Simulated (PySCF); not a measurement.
Field gradients from PBE0/pcSseg-1 densities (PySCF, non-relativistic) at PBE0-D3(BJ)/def2-SVP geometries, isolated species, one conformer each; χzz is the principal value of largest magnitude, with Q(14N) = 0.02044 b. With so small a basis the couplings can be 20 % off.

Problem. These 14N couplings (χzz in MHz, η) are listed in rising order: (-6.313, 0.02); (-5.515, 0.32); (-4.849, 0.17); (-4.489, 0.46); (-3.954, 0.39); (-0.328, 0.56). Assign them to: N2 (tertiary amine nitrogen) in `[CH3:1][N:2]([CH3:3])[C@H:4]1[CH2:5][CH2:6][NH:7][SiH2:8]1`; the ammonium nitrogen of `CCOC[NH2+]C`; the boron-bound nitrogen of `NB(F)F`; the cyano nitrogen of `N#C[Se]c1ccc(F)cc1`; N4 (silicon-bound nitrogen) in `[CH3:1][CH2:2][CH2:3][N:4]1[CH2:5][CH2:6][NH:7][SiH2:8]1`; N1 (nitrile nitrogen) in `[N:1]#[C:2]/[CH:3]=[N:4]/[SiH3:5]`.

Solution. -6.313 MHz, η 0.02: N2 (tertiary amine nitrogen) in `[CH3:1][N:2]([CH3:3])[C@H:4]1[CH2:5][CH2:6][NH:7][SiH2:8]1`; -5.515 MHz, η 0.32: N4 (silicon-bound nitrogen) in `[CH3:1][CH2:2][CH2:3][N:4]1[CH2:5][CH2:6][NH:7][SiH2:8]1`; -4.849 MHz, η 0.17: N1 (nitrile nitrogen) in `[N:1]#[C:2]/[CH:3]=[N:4]/[SiH3:5]`; -4.489 MHz, η 0.46: the cyano nitrogen of `N#C[Se]c1ccc(F)cc1`; -3.954 MHz, η 0.39: the boron-bound nitrogen of `NB(F)F`; -0.328 MHz, η 0.56: the ammonium nitrogen of `CCOC[NH2+]C`.

All sites together:

| nucleus | site | Vzz (au) | η | χzz (MHz) |
| --- | --- | --- | --- | --- |
| 14N | N2 (tertiary amine nitrogen) in [CH3:1][N:2]([CH3:3])[C@H:4]1[CH2:5][CH2:6][NH:7][SiH2:8]1 | -1.314 | 0.02 | -6.313 |
| 14N | the ammonium nitrogen of CCOC[NH2+]C | -0.068 | 0.56 | -0.328 |
| 14N | the boron-bound nitrogen of NB(F)F | -0.823 | 0.39 | -3.954 |
| 14N | the cyano nitrogen of N#C[Se]c1ccc(F)cc1 | -0.935 | 0.46 | -4.489 |
| 14N | N4 (silicon-bound nitrogen) in [CH3:1][CH2:2][CH2:3][N:4]1[CH2:5][CH2:6][NH:7][SiH2:8]1 | -1.148 | 0.32 | -5.515 |
| 14N | N1 (nitrile nitrogen) in [N:1]#[C:2]/[CH:3]=[N:4]/[SiH3:5] | -1.010 | 0.17 | -4.849 |

Run times: 6 timed runs behind this (PBE0/pcSseg-1 NMR shielding; inputs of 6 to 22 atoms) needed 3.7 to 76 s of wall time each (median 23 s), on one thread of AMD EPYC 9R45 or Arm Neoverse N1 (where recorded). Some hosts were shared, so the times are rough.
